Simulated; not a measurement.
Species: Pm IV. Configuration: [Xe] 4f4 (the NIST ground configuration). Calculated with a radial shooting solver on a logarithmic mesh with Libxc functionals: scalar-relativistic Kohn-Sham, BP86, spin-unpolarised, spherical densities, finite nucleus; Fermi nuclear charge, rms radius 4.962 fm.

Local quantities along the radius. ELF = 1/(1 + alpha^2) is the electron localisation function; alpha = (tau - tau_W)/tau_unif compares the Pauli kinetic energy density with that of the uniform gas; r v_xc is r times the local exchange-correlation potential (hartree bohr); 4 pi r^2 rho is in e/bohr. tau is taken from the large components.

| r (bohr) | ELF | alpha | r v_xc | 4 pi r^2 rho |
|---|---|---|---|---|
| 0.0009452 | 0.999 | 0.02388 | -0.1118 | 3.086 |
| 0.001092 | 0.999 | 0.02401 | -0.1183 | 3.923 |
| 0.001251 | 0.999 | 0.02428 | -0.1255 | 4.909 |
| 0.001433 | 0.999 | 0.02469 | -0.1340 | 6.124 |
| 0.001655 | 0.999 | 0.02533 | -0.1443 | 7.714 |
| 0.001896 | 0.999 | 0.02615 | -0.1555 | 9.554 |
| 0.002172 | 0.999 | 0.02723 | -0.1682 | 11.78 |
| 0.002508 | 0.999 | 0.02870 | -0.1833 | 14.63 |
| 0.002874 | 0.999 | 0.03049 | -0.1992 | 17.85 |
| 0.003292 | 0.999 | 0.03276 | -0.2168 | 21.63 |
| 0.003802 | 0.999 | 0.03585 | -0.2373 | 26.30 |
| 0.004356 | 0.998 | 0.03959 | -0.2584 | 31.35 |
| 0.005031 | 0.998 | 0.04476 | -0.2825 | 37.36 |
| 0.005764 | 0.997 | 0.05118 | -0.3068 | 43.58 |
| 0.006604 | 0.996 | 0.05970 | -0.3323 | 50.18 |
| 0.007626 | 0.995 | 0.07198 | -0.3603 | 57.35 |
| 0.008737 | 0.992 | 0.08810 | -0.3872 | 63.97 |
| 0.01001 | 0.988 | 0.1108 | -0.4139 | 70.03 |
| 0.01156 | 0.979 | 0.1458 | -0.4413 | 75.36 |
| 0.01324 | 0.963 | 0.1950 | -0.4654 | 78.92 |
| 0.01517 | 0.933 | 0.2687 | -0.4870 | 80.70 |
| 0.01752 | 0.869 | 0.3882 | -0.5065 | 80.52 |
| 0.02008 | 0.763 | 0.5576 | -0.5215 | 78.63 |
| 0.023 | 0.613 | 0.7947 | -0.5336 | 75.70 |
| 0.02657 | 0.452 | 1.100 | -0.5444 | 72.66 |
| 0.03044 | 0.353 | 1.354 | -0.5548 | 71.21 |
| 0.03487 | 0.325 | 1.441 | -0.5713 | 72.42 |
| 0.04027 | 0.373 | 1.296 | -0.6118 | 77.37 |
| 0.04614 | 0.481 | 1.039 | -0.6773 | 85.20 |
| 0.05286 | 0.609 | 0.8018 | -0.7521 | 94.49 |
| 0.06104 | 0.709 | 0.6412 | -0.8225 | 103.0 |
| 0.06994 | 0.746 | 0.5840 | -0.8714 | 106.8 |
| 0.08077 | 0.717 | 0.6279 | -0.9001 | 104.5 |
| 0.09254 | 0.616 | 0.7903 | -0.9056 | 96.83 |
| 0.106 | 0.462 | 1.079 | -0.8966 | 87.28 |
| 0.1224 | 0.347 | 1.373 | -0.8903 | 80.19 |
| 0.1403 | 0.355 | 1.348 | -0.9321 | 79.87 |
| 0.1607 | 0.477 | 1.047 | -1.033 | 85.33 |
| 0.1856 | 0.644 | 0.7434 | -1.145 | 92.07 |
| 0.2126 | 0.737 | 0.5969 | -1.211 | 92.42 |
| 0.2436 | 0.742 | 0.5898 | -1.217 | 82.99 |
| 0.2814 | 0.615 | 0.7918 | -1.155 | 64.85 |
| 0.3223 | 0.359 | 1.337 | -1.054 | 47.58 |
| 0.3693 | 0.211 | 1.931 | -0.9717 | 37.51 |
| 0.4265 | 0.306 | 1.507 | -1.066 | 36.77 |
| 0.4886 | 0.565 | 0.8769 | -1.220 | 40.87 |
| 0.5598 | 0.720 | 0.6239 | -1.318 | 42.90 |
| 0.6465 | 0.728 | 0.6114 | -1.335 | 38.90 |
| 0.7407 | 0.627 | 0.7707 | -1.277 | 30.66 |
| 0.8486 | 0.447 | 1.113 | -1.179 | 21.95 |
| 0.9801 | 0.303 | 1.515 | -1.087 | 15.36 |
| 1.123 | 0.316 | 1.472 | -1.066 | 12.03 |
| 1.297 | 0.477 | 1.046 | -1.093 | 10.13 |
| 1.486 | 0.644 | 0.7442 | -1.100 | 8.468 |
| 1.702 | 0.713 | 0.6346 | -1.060 | 6.412 |
| 1.966 | 0.682 | 0.6825 | -0.9639 | 4.097 |
| 2.252 | 0.556 | 0.8932 | -0.8346 | 2.270 |
| 2.58 | 0.342 | 1.386 | -0.6801 | 1.051 |
| 2.98 | 0.125 | 2.644 | -0.4919 | 0.3741 |
| 3.414 | 0.029 | 5.836 | -0.3021 | 0.1127 |
| 3.911 | 0.004 | 15.57 | -0.2281 | 0.02698 |
| 4.517 | 0.000 | 55.21 | -0.2559 | 0.004555 |
| 5.175 | 0.000 | 231.9 | -0.2048 | 0.0006403 |

On this mesh the ELF has minima near r = 0.035, 0.12, 0.37, 0.98 bohr, which separate the shells, and maxima near 0.070 (0.75), 0.24 (0.74), 0.65 (0.73), 1.7 (0.71).

Self-consistent cycle (total energy in hartree, residual of the potential): 1: -10012.31925, 1e+01; 2: -10018.36825, 5e+00; 3: -10019.95749, 6e-01; 4: -10019.93169, 6e-01; 5: -10019.98794, 7e-02; 6: -10019.99191, 5e-03; 7: -10019.99190, 1e-04; 8: -10019.99190, 4e-05; 9: -10019.99190, 1e-05; 10: -10019.99190, 1e-05; 11: -10019.99190, 6e-07; 12: -10019.99190, 4e-07; 13: -10019.99190, 4e-08; 14: -10019.99190, 3e-09.

The run behind this took 0.17 s on one thread (processor not recorded).
